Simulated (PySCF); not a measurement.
Chlorodimethylsilane, C2H7ClSi.
InChI=1S/C2H7ClSi/c1-4(2)3/h4H,1-2H3

The closed-shell ground state was solved at several levels (PySCF, density fitting, gas phase, non-relativistic). Isolated species at its PBE0-D3(BJ)/def2-SVP geometry, gas phase.

| level | basis functions | total energy (Eh) | HOMO (eV) | LUMO (eV) | gap (eV) | dipole (D) |
| --- | --- | --- | --- | --- | --- | --- |
| B3LYP/6-31G* | 78 | -830.1860 | -8.11 | 0.88 | 8.99 | 2.51 |
| PBE/pcSseg-2 | 256 | -829.8084 | -7.22 | -0.24 | 6.98 | 2.19 |
| B3LYP/def2-TZVP | 178 | -830.2911 | -8.27 | 0.65 | 8.92 | 2.09 |
| B3LYP/cc-pVTZ | 226 | -830.2985 | -8.26 | 0.65 | 8.91 | 2.15 |
| CAM-B3LYP/def2-SVPD | 147 | -829.8746 | -9.93 | 1.12 | 11.05 | 2.28 |

(1) Estimate the row for PBE0/pcSseg-1, a basis of 117 functions; the other rows only guide the guess.

(2) Over all these levels, which gives the widest orbital gap and which the narrowest?

(3) How much does the basis alone move the frontier levels among the 3 B3LYP rows?

(4) How far do the dipole and the HOMO energy spread over the levels?

Results:

(1) Total energy -829.7771 Eh, HOMO -8.58 eV, LUMO 0.92 eV, gap 9.50 eV, dipole 2.39 D.

(2) CAM-B3LYP/def2-SVPD (range-separated hybrid) has the widest, 11.05 eV, and PBE/pcSseg-2 (GGA) the narrowest, 6.98 eV. Functional and basis both differ between the two, so the spread mixes both effects.

(3) The HOMO by 0.16 eV and the LUMO by 0.23 eV. By rising basis size (HOMO, LUMO in eV): 6-31G* -8.11, 0.88; def2-TZVP -8.27, 0.65; cc-pVTZ -8.26, 0.65.

(4) The dipole runs from 2.09 to 2.51 D (mean 2.27 D) and the HOMO from -9.93 to -7.22 eV.

Wall time of the runs with 11 atoms in the input: B3LYP/6-31G* indirect spin-spin coupling, 3.5 s; B3LYP/def2-TZVP indirect spin-spin coupling, 11 s; PBE0/pcSseg-1 NMR shielding, 13 s; B3LYP/cc-pVTZ indirect spin-spin coupling, 15 s; PBE/pcSseg-2 NMR shielding, 33 s; TDDFT CAM-B3LYP/def2-SVPD, 41 s. They ran on one thread of Intel Xeon Platinum 8375C (where recorded). The times give a sense of scale, and aren't a controlled comparison. Some hosts were shared with other jobs, which can slow a run.
